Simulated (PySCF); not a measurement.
Isomers of C7H9N, mass 107.073 u with the commonest isotopes. Level of theory: PBE0/def2-SVPD in PySCF (dipole) on a GFN2-xTB geometry, gas phase. One conformer each, none proved a minimum here; rigid rotors.

**Question.** Order these by dipole moment, largest first.
A. `[CH2:1]=[N:2][C@@:3]12[C@H:4]3[CH2:5][C@@H:6]1[C@@H:7]2[CH2:8]3` with C1–N2–C3–C4 0°
B. `[CH3:1][C:2]1=[CH:3][CH2:4][C@H:5]([C:6]#[N:7])[CH2:8]1` with C2–C3–C4–C5 -9°, C3–C4–C5–C6 136°, C4–C5–C8–C2 -14°, C1–C2–C8–C5 -172°
C. `[CH:1]#[C:2][CH2:3][N:4]([CH3:5])[CH2:6][C:7]#[CH:8]` with C2–C3–N4–C5 68°, C3–N4–C6–C7 -62°
D. `[CH3:1][CH2:2][c:3]1[cH:4][cH:5][cH:6][cH:7][n:8]1` with C1–C2–C3–C4 -85°
E. `[CH3:1][CH:2]=[C:3]=[CH:4][C@H:5]([CH3:6])[C:7]#[N:8]` with C3–C4–C5–C6 -130°
F. `c1c(C)cc(cc1)N`
G. `[H]\[N:8]=[CH:7]/[CH:6]=[CH:5]/[CH:4]=[CH:3]/[CH:2]=[CH2:1]` with C1–C2–C3–C4 180°, C3–C4–C5–C6 180°, C5–C6–C7–N8 180°

**Answer.** E (4.55 D), B (4.41 D), G (3.56 D), D (1.84 D), F (1.49 D), A (1.32 D), C (0.61 D).

**Question.** Order these by radius of gyration √(Σ m r²/M), smallest first.
A. `[CH3:1][C:2]1=[CH:3][CH2:4][C@H:5]([C:6]#[N:7])[CH2:8]1` with C2–C3–C4–C5 -9°, C3–C4–C5–C6 136°, C4–C5–C8–C2 -14°, C1–C2–C8–C5 -172°
B. `[CH3:1][CH2:2][c:3]1[cH:4][cH:5][cH:6][cH:7][n:8]1` with C1–C2–C3–C4 -85°
C. `[CH3:1][CH:2]=[C:3]=[CH:4][C@H:5]([CH3:6])[C:7]#[N:8]` with C3–C4–C5–C6 -130°
D. `[CH2:1]=[N:2][C@@:3]12[C@H:4]3[CH2:5][C@@H:6]1[C@@H:7]2[CH2:8]3` with C1–N2–C3–C4 0°
E. `[H]\[N:8]=[CH:7]/[CH:6]=[CH:5]/[CH:4]=[CH:3]/[CH:2]=[CH2:1]` with C1–C2–C3–C4 180°, C3–C4–C5–C6 180°, C5–C6–C7–N8 180°
F. `[CH:1]#[C:2][CH2:3][N:4]([CH3:5])[CH2:6][C:7]#[CH:8]` with C2–C3–N4–C5 68°, C3–N4–C6–C7 -62° (N-methyl-di(2-propynyl)-amine)
G. `[CH3:1][NH:2][c:3]1[cH:4][cH:5][cH:6][cH:7][cH:8]1` with C1–N2–C3–C4 -17° (N-methylaniline)

**Answer.** D (1.774 Å), B (1.964 Å), G (1.998 Å), A (2.094 Å), F (2.200 Å), C (2.434 Å), E (2.903 Å).

**Question.** Order these by rotational constant B, largest first.
A. `[CH3:1][C:2]1=[CH:3][CH2:4][C@H:5]([C:6]#[N:7])[CH2:8]1` with C2–C3–C4–C5 -9°, C3–C4–C5–C6 136°, C4–C5–C8–C2 -14°, C1–C2–C8–C5 -172°
B. `[CH3:1][CH2:2][c:3]1[cH:4][cH:5][cH:6][cH:7][n:8]1` with C1–C2–C3–C4 -85° (2-ethylpyridine)
C. `[CH:1]#[C:2][CH2:3][N:4]([CH3:5])[CH2:6][C:7]#[CH:8]` with C2–C3–N4–C5 68°, C3–N4–C6–C7 -62°
D. `[CH2:1]=[N:2][C@@:3]12[C@H:4]3[CH2:5][C@@H:6]1[C@@H:7]2[CH2:8]3` with C1–N2–C3–C4 0°
E. `[CH3:1][CH:2]=[C:3]=[CH:4][C@H:5]([CH3:6])[C:7]#[N:8]` with C3–C4–C5–C6 -130°
F. `[H]\[N:8]=[CH:7]/[CH:6]=[CH:5]/[CH:4]=[CH:3]/[CH:2]=[CH2:1]` with C1–C2–C3–C4 180°, C3–C4–C5–C6 180°, C5–C6–C7–N8 180°

**Answer.** D (1852 MHz), B (1552 MHz), A (1316 MHz), C (1124 MHz), E (945.3 MHz), F (575.8 MHz).

```csv
SMILES,point group,Ia (u·Å²),Ib (u·Å²),Ic (u·Å²),κ,μa (D),μb (D),μc (D)
C#CCN(C)CC#C,C1,108.44,449.48,478.69,-0.96,0.56,0.05,0.24
C=N[C@@]12[C@H]3C[C@@H]1[C@@H]2C3,Cs,121.99,272.91,279.12,-0.96,0.57,0.00,1.19
CC1=CC[C@H](C#N)C1,C1,103.36,384.15,451.45,-0.90,4.08,0.80,1.46
[H]\N=C/C=C/C=C/C=C,Cs,24.83,877.70,902.53,-1.00,3.49,0.69,0.00
CCc1ccccn1,C1,107.89,325.55,392.75,-0.84,0.60,1.73,0.19
Cc1cccc(N)c1,–,137.04,277.96,411.54,-0.52,0.92,0.88,0.77
CC=C=C[C@H](C)C#N,C1,118.01,534.64,616.16,-0.93,3.51,2.87,0.43
CNc1ccccc1,C1,100.04,329.76,425.46,-0.82,1.74,0.44,0.52
```

Cost: 8 timed runs behind this (TDDFT PBE0/def2-SVPD; inputs of 17 atoms) took 38 s to 2 min of wall time each (median 43 s), on one thread of Arm Neoverse V1 or Intel Xeon Platinum 8259CL (where recorded). Some hosts were shared, so the times are rough.
